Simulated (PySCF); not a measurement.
Several structures and their simulated spectra, in scrambled order.

A. 3-fluorobenzaldehyde (O=Cc1cccc(F)c1)
B. `COCOCC(C)=O`
C. SMILES FC(CF)F
D. 1,1,1-trifluoroethane

Spectrum 1. $^{1}$H NMR (300 MHz, computed): δ 4.96 (s, 2H), 4.07 (s, 2H), 3.52 (s, 3H), 2.31 (s, 3H). $^{13}$C{$^{1}$H} NMR (computed): δ 214.8 (C), 98.7 (CH2), 75.5 (CH2), 56.5 (CH3), 22.7 (CH3).

Spectrum 2. $^{1}$H NMR (300 MHz, computed): δ 6.43 (m, 1H), 5.01 (m, 2H). $^{13}$C{$^{1}$H} NMR (computed): δ 123.7 (CH), 89.6 (CH2).

Spectrum 3. $^{1}$H NMR (300 MHz, computed): δ 10.13 (s, 1H), 8.33 (d, 1H), 7.86 (m, 1H), 7.62 (m, 1H), 7.58 (m, 1H). $^{13}$C{$^{1}$H} NMR (computed): δ 195.0 (CH), 173.2 (C), 142.8 (C), 136.3 (CH), 129.2 (CH), 127.8 (CH), 126.1 (CH).

Spectrum 4. $^{1}$H NMR (300 MHz, computed): δ 1.85 (q, J = 11.2 Hz, 3H). $^{13}$C{$^{1}$H} NMR (computed): δ 135.1 (C, q, J = 342.3 Hz), 23.4 (CH3, q, J = 32.0 Hz).

[PySCF 2.14: NMR shieldings at PBE0/pcSseg-1/GIAO; couplings computed with B3LYP/pcJ-1; GFN2-xTB geometry; no solvent; no relativistic terms; a single conformation; equivalent nuclei averaged]

Scale: $^{1}$H, $^{13}$C vs TMS (reference shieldings calculated alike). Multiplet labels drop J under 1 Hz and among equivalent protons, and merge close values. Unscaled 3J(H,H) run several per cent high. Splittings of carbon signals by F and P are missing where no couplings were computed. Where no couplings were computed, multiplicities follow the n + 1 count of equivalent neighbours, and m marks all less simple cases (inequivalent or close neighbours, rings, F or P nearby). One-bond C–F couplings are unscaled and too large by tens of Hz. Shifts are as computed. Against solution values, carbons near 30 ppm lie about +3 ppm off and those near 130 ppm about +5 ppm. Of 1211 compounds with measured shifts, 218 miss one by over three times the rms of a fit or turn the order of signals round; such compounds aren't used in these exercises.

Which spectrum belongs to which compound?

Results:

1–B, 2–C, 3–A, 4–D.

- Spectrum 1 (B): 5 $^{13}$C signals; δC 214.8 is a ketone carbonyl carbon; δC 98.7 is an sp3 carbon bearing two oxygens.
- Spectrum 2 (C): 2 $^{13}$C signals; δC 123.7 is an sp3 CH bonded to 2 F; δC 89.6 is an sp3 CH2 bonded to F.
- Spectrum 3 (A): 7 $^{13}$C signals; δC 195.0 is an aldehyde carbonyl carbon; δC 173.2 is an aromatic carbon bearing fluorine.
- Spectrum 4 (D): 2 $^{13}$C signals; δC 135.1 is a CF3 carbon; δC 23.4 is a methyl carbon.

Wall-clock times: PBE0/pcSseg-1 NMR shielding (4 runs, 8 to 18 atoms), 8.2 to 43 s each; B3LYP/pcJ-1 indirect spin-spin coupling (8 atoms), 26 s. They ran on one thread of Arm Neoverse N1 (where recorded). Each time covers all that its run computed. Some hosts were shared, so the times are rough.
